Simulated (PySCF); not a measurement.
Rows and methods have been separated. Pair them.

C3H10AlFO.
SMILES: `[CH3][AlH2-][O+](C)CF`

The closed-shell ground state was solved 4 times with PySCF (density fitting, gas phase), always with PBE0, in these basis sets: 6-311+G(2d,p), 6-31G, STO-3G and def2-TZVP. Isolated species at its PBE0-D3(BJ)/def2-SVP geometry (one conformer only).

| row | total energy (Eh) | HOMO (eV) | LUMO (eV) | dipole (D) |
| --- | --- | --- | --- | --- |
| P | -537.2601 | -7.09 | 0.67 | 4.31 |
| Q | -537.4744 | -7.24 | -0.02 | 4.09 |
| R | -530.5996 | -4.47 | 5.95 | 4.28 |
| S | -537.5045 | -7.21 | 0.39 | 4.11 |

Q: Which basis belongs to which row?

A: P = 6-31G, Q = 6-311+G(2d,p), R = STO-3G, S = def2-TZVP. From the lowest total energy up: def2-TZVP (252 functions) 0 eV; 6-311+G(2d,p) (230 functions) +0.82 eV; 6-31G (78 functions) +6.65 eV; STO-3G (44 functions) +187.89 eV.

Conformer computed: `[CH3:1][AlH2-:2][O+:3]([CH3:4])[CH2:5][F:6]`: C1–Al2–O3–C4 112°, Al2–O3–C5–F6 104°.

Wall time of the runs with 16 atoms in the input: PBE0/STO-3G NMR shielding, 3.4 s; PBE0/6-31G NMR shielding, 6.5 s; PBE0/6-311+G(2d,p) NMR shielding, 26 s; PBE0/def2-TZVP NMR shielding, 34 s. They ran on one thread (processor not recorded). Each time covers all that its run computed.
